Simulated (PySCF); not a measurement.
Several compounds and their computed core spectra got separated.

Computed, not measured: PySCF 2.14.0, delta-SCF UKS SCAN, pcX-2 on the ionised atom, pcseg-1 elsewhere, spin-free X2C. Geometries: PBE0-D3(BJ)/def2-SVP; isolated species, one conformer each.

Line lists (1s up to Mg, 2p3/2 beyond; areas count atoms within a level, one atom standing for each set equivalent by bonding):
1. C 1s: 290.88 (area 1), 291.00 (area 1), 291.02 (area 1), 292.05 (area 1) eV; Cl 2p3/2: 205.85 eV
2. C 1s: 290.75 (area 3), 290.99 (area 1), 291.02 (area 1), 293.24 (area 1) eV; O 1s: 536.26 eV; F 1s: 693.66 eV; P 2p3/2: 138.04 eV
3. C 1s: 297.27 (area 1), 299.23 (area 1), 299.72 (area 1), 301.65 (area 1) eV; F 1s: 700.83 eV

Structures:
A. `C[C@@H]1C[C@H]1Cl`
B. `Cc1[cH+]c1F`
C. `CC(C)(C)[P@@]1(=O)C=C1F`

Which list belongs to which compound?

- 1 = A: no other candidate has this set of levels. C 1s: 290.88 three-membered-ring carbon, 291.00 methyl carbon, 291.02 three-membered-ring carbon, 292.05 sp3 C–Cl carbon; Cl 2p3/2: 205.85 alkyl chlorine.
- 2 = C: no other candidate has this set of levels. C 1s: 290.75 methyl carbon (×3), 290.99 alkene CH carbon, 291.02 sp3 carbon bound to phosphorus, 293.24 vinylic C–F carbon; O 1s: 536.26 phosphoryl oxygen; F 1s: 693.66 vinyl fluorine; P 2p3/2: 138.04 phosphoryl phosphorus.
- 3 = B: no other candidate has this set of levels. C 1s: 297.27 carbon bonded to C and 3 H, 299.23 unsaturated ring CH carbon, 299.72 unsaturated ring carbon, 301.65 unsaturated ring carbon; F 1s: 700.83 fluorine bonded to C.

Spin–orbit coupling isn't in the SCF: each 2p doublet comes from a relaxed spin-free hole plus a matrix of the shell (mean-field spin–orbit coupling and the ground-state 2p splitting), with 2p3/2 averaged over its two sublevels.

Run times: 3 timed runs behind this (inputs of 9 to 19 atoms) took 17 s to 6.3 min of wall time each, on one thread (processor not recorded).
